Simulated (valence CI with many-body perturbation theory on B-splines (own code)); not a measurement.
# Mt104+: electric-dipole lines

Method: relativistic CI+MBPT: three valence electrons over a frozen Dirac-Fock core [He], radial functions for each j: 11 s, 11 p, 9 d, 7 f, 5 g, 2 h, 1 i, with the one-electron correlation potential Σ1 (screened to all orders), the two-electron term Σ2, the three-electron term Σ3, Breit, model QED; selected single and double excitations, second order for the rest (own B-spline code, finite nucleus).

The last digits are not significant, and no measured levels were compared; by estimate large intervals hold to a few tenths of a per cent, small ones and those within an open d or f shell to about a per cent.

Lines 201 to 250 of 275 in falling wavelength, among levels below 2990.3 Ry, chosen from the strongest by gf and those to the six lowest levels. Wavelengths and rates use the calculated energies. Electric multipoles are in the length gauge, E1 and E2 with the static RPA response of the core. Weak lines are less certain than strong ones. Lines between different terms over intervals too small for the method are left out, as are lines whose strength nearly cancels. The highest levels of a list are the least certain.

Levels are named by their leading jj configuration (3d3/2^4 stands for four electrons in 3d with j = 3/2), which in mixed levels can hold well under half, so a name can repeat and another be missing. Letters in brackets count levels of one name in rising energy.

| λ vac (nm) | Upper | Lower | A (s⁻¹) | S (a.u.) with core polarisation | S without |
| --- | --- | --- | --- | --- | --- |
| 0.04364 | (2s 2p1/2 3s) J=1/2 [a] | (2s 2p1/2^2) J=1/2 | 1.69e+14 | 1.39e-05 | 1.38e-05 |
| 0.04360 | (2s 2p1/2 3s) J=3/2 | (2s 2p1/2^2) J=1/2 | 3.39e+14 | 5.55e-05 | 5.54e-05 |
| 0.04348 | (2s 2p1/2 3s) J=1/2 [b] | (2s 2p1/2^2) J=1/2 | 1.21e+14 | 9.85e-06 | 9.82e-06 |
| 0.04337 | (2s 2p3/2 3s) J=5/2 | (2s 2p1/2 2p3/2) J=5/2 | 2.60e+14 | 6.28e-05 | 6.27e-05 |
| 0.04334 | (2s^2 3s) J=1/2 | (2s^2 2p1/2) J=1/2 | 3.67e+14 | 2.95e-05 | 2.94e-05 |
| 0.04332 | (2s 2p3/2 3s) J=1/2 | (2s 2p1/2 2p3/2) J=3/2 [b] | 4.52e+14 | 3.63e-05 | 3.62e-05 |
| 0.04331 | (2s 2p3/2 3s) J=5/2 | (2s 2p1/2 2p3/2) J=3/2 [a] | 2.42e+14 | 5.83e-05 | 5.81e-05 |
| 0.04329 | (2s 2p3/2 3s) J=3/2 [b] | (2s 2p1/2 2p3/2) J=3/2 [b] | 1.79e+14 | 2.86e-05 | 2.85e-05 |
| 0.04328 | (2s 2p3/2 3s) J=3/2 [a] | (2s 2p1/2 2p3/2) J=5/2 | 2.95e+14 | 4.72e-05 | 4.71e-05 |
| 0.04323 | (2s 2p3/2 3s) J=3/2 [a] | (2s 2p1/2 2p3/2) J=3/2 [a] | 6.42e+13 | 1.02e-05 | 1.02e-05 |
| 0.04269 | (2s 2p1/2 3p1/2) J=1/2 [a] | (2s^2 2p1/2) J=1/2 | 1.26e+15 | 9.69e-05 | 9.69e-05 |
| 0.04268 | (2p1/2 2p3/2 3p1/2) J=1/2 | (2s 2p1/2 2p3/2) J=3/2 [b] | 4.88e+14 | 3.75e-05 | 3.75e-05 |
| 0.04267 | (2p1/2 2p3/2 3p1/2) J=5/2 | (2s 2p1/2 2p3/2) J=3/2 [b] | 2.35e+15 | 5.41e-04 | 5.41e-04 |
| 0.04265 | (2s 2p1/2 3p1/2) J=3/2 | (2s^2 2p1/2) J=1/2 | 3.36e+15 | 5.15e-04 | 5.14e-04 |
| 0.04259 | (2p1/2^2 3p1/2) J=1/2 | (2s 2p1/2^2) J=1/2 | 5.09e+15 | 3.88e-04 | 3.88e-04 |
| 0.04256 | (2s 2p3/2 3p1/2) J=5/2 | (2s^2 2p3/2) J=3/2 | 3.22e+15 | 7.35e-04 | 7.35e-04 |
| 0.04255 | (2s 2p3/2 3p1/2) J=3/2 [a] | (2s^2 2p3/2) J=3/2 | 1.29e+15 | 1.97e-04 | 1.97e-04 |
| 0.04250 | (2p1/2 2p3/2 3p1/2) J=3/2 [b] | (2s 2p1/2 2p3/2) J=3/2 [b] | 1.22e+15 | 1.85e-04 | 1.85e-04 |
| 0.04248 | (2s 2p1/2 3p1/2) J=1/2 [b] | (2s^2 2p1/2) J=1/2 | 2.07e+15 | 1.56e-04 | 1.56e-04 |
| 0.04247 | (2p1/2 2p3/2 3p1/2) J=3/2 [a] | (2s 2p1/2 2p3/2) J=5/2 | 1.28e+15 | 1.93e-04 | 1.93e-04 |
| 0.04246 | (2p1/2 2p3/2 3p1/2) J=5/2 | (2s 2p1/2 2p3/2) J=5/2 | 2.34e+15 | 5.31e-04 | 5.31e-04 |
| 0.04242 | (2p1/2 2p3/2 3p1/2) J=1/2 | (2s 2p1/2 2p3/2) J=3/2 [a] | 3.95e+15 | 2.98e-04 | 2.98e-04 |
| 0.04242 | (2p1/2 2p3/2 3p1/2) J=3/2 [a] | (2s 2p1/2 2p3/2) J=3/2 [a] | 2.26e+15 | 3.40e-04 | 3.40e-04 |
| 0.04241 | (2p1/2 2p3/2 3p1/2) J=5/2 | (2s 2p1/2 2p3/2) J=3/2 [a] | 3.31e+14 | 7.47e-05 | 7.46e-05 |
| 0.04233 | (2s 2p3/2 3p1/2) J=1/2 | (2s^2 2p3/2) J=3/2 | 3.15e+15 | 2.36e-04 | 2.35e-04 |
| 0.04233 | (2s 2p3/2 3p1/2) J=3/2 [b] | (2s^2 2p3/2) J=3/2 | 1.98e+15 | 2.97e-04 | 2.97e-04 |
| 0.04229 | (2p1/2 2p3/2 3p1/2) J=3/2 [b] | (2s 2p1/2 2p3/2) J=5/2 | 2.67e+15 | 3.99e-04 | 3.99e-04 |
| 0.04223 | (2p1/2 2p3/2 3p1/2) J=3/2 [b] | (2s 2p1/2 2p3/2) J=3/2 [a] | 3.92e+14 | 5.82e-05 | 5.82e-05 |
| 0.04211 | (2s 2p1/2 4d3/2) J=3/2 [a] | (2s 2p1/2 2p3/2) J=3/2 [b] | 1.41e+14 | 2.08e-05 | 2.08e-05 |
| 0.04206 | (2s 2p1/2 4d3/2) J=5/2 | (2s 2p1/2 2p3/2) J=3/2 [b] | 4.64e+13 | 1.02e-05 | 1.02e-05 |
| 0.04205 | (2s 2p1/2 4d3/2) J=3/2 [b] | (2s 2p1/2 2p3/2) J=3/2 [b] | 9.97e+13 | 1.46e-05 | 1.46e-05 |
| 0.04204 | (2s 2p1/2 4d3/2) J=1/2 | (2s 2p1/2 2p3/2) J=3/2 [b] | 1.10e+14 | 8.08e-06 | 8.09e-06 |
| 0.04185 | (2s 2p1/2 4d3/2) J=3/2 [a] | (2s 2p1/2 2p3/2) J=3/2 [a] | 2.20e+14 | 3.18e-05 | 3.18e-05 |
| 0.04185 | (2s 2p1/2 4d3/2) J=5/2 | (2s 2p1/2 2p3/2) J=5/2 | 3.08e+14 | 6.68e-05 | 6.68e-05 |
| 0.04184 | (2s 2p1/2 4d3/2) J=3/2 [b] | (2s 2p1/2 2p3/2) J=5/2 | 7.61e+13 | 1.10e-05 | 1.10e-05 |
| 0.04180 | (2s^2 4d3/2) J=3/2 | (2s^2 2p3/2) J=3/2 | 3.47e+14 | 5.01e-05 | 5.01e-05 |
| 0.04180 | (2s 2p1/2 4d3/2) J=5/2 | (2s 2p1/2 2p3/2) J=3/2 [a] | 1.75e+13 | 3.78e-06 | 3.78e-06 |
| 0.04179 | (2s 2p1/2 4d3/2) J=3/2 [b] | (2s 2p1/2 2p3/2) J=3/2 [a] | 9.49e+13 | 1.37e-05 | 1.37e-05 |
| 0.04174 | (2s 2p1/2 4d5/2) J=5/2 [a] | (2s 2p1/2 2p3/2) J=3/2 [b] | 5.08e+14 | 1.09e-04 | 1.09e-04 |
| 0.04168 | (2s 2p1/2 4d5/2) J=3/2 | (2s 2p1/2 2p3/2) J=1/2 | 1.93e+15 | 2.76e-04 | 2.76e-04 |
| 0.04168 | (2s 2p1/2 4d5/2) J=5/2 [b] | (2s 2p1/2 2p3/2) J=3/2 [b] | 1.75e+15 | 3.75e-04 | 3.76e-04 |
| 0.04167 | (2p1/2^2 4d5/2) J=5/2 | (2p1/2^2 2p3/2) J=3/2 | 2.47e+15 | 5.29e-04 | 5.29e-04 |
| 0.04167 | (2s 2p1/2 4d5/2) J=3/2 | (2s 2p1/2 2p3/2) J=3/2 [b] | 4.47e+14 | 6.38e-05 | 6.38e-05 |
| 0.04148 | (2s 2p1/2 4d5/2) J=5/2 [a] | (2s 2p1/2 2p3/2) J=3/2 [a] | 2.05e+15 | 4.33e-04 | 4.33e-04 |
| 0.04148 | (2s 2p1/2 4d5/2) J=7/2 | (2s 2p1/2 2p3/2) J=5/2 | 2.53e+15 | 7.12e-04 | 7.12e-04 |
| 0.04147 | (2s 2p1/2 4d5/2) J=5/2 [b] | (2s 2p1/2 2p3/2) J=5/2 | 4.00e+14 | 8.46e-05 | 8.46e-05 |
| 0.04144 | (2s^2 4d5/2) J=5/2 | (2s^2 2p3/2) J=3/2 | 2.57e+15 | 5.42e-04 | 5.42e-04 |
| 0.04142 | (2s 2p1/2 4d5/2) J=5/2 [b] | (2s 2p1/2 2p3/2) J=3/2 [a] | 4.08e+14 | 8.59e-05 | 8.59e-05 |
| 0.04142 | (2s 2p1/2 4d5/2) J=3/2 | (2s 2p1/2 2p3/2) J=3/2 [a] | 1.66e+14 | 2.33e-05 | 2.33e-05 |
| 0.04137 | (2s 2p1/2 4p3/2) J=5/2 | (2s^2 2p3/2) J=3/2 | 5.41e+13 | 1.13e-05 | 1.13e-05 |

Time and hardware: the calculation behind this took 92 s on one thread of Intel Xeon Platinum 8488C (Sapphire Rapids). The host was shared, so the time is rough.
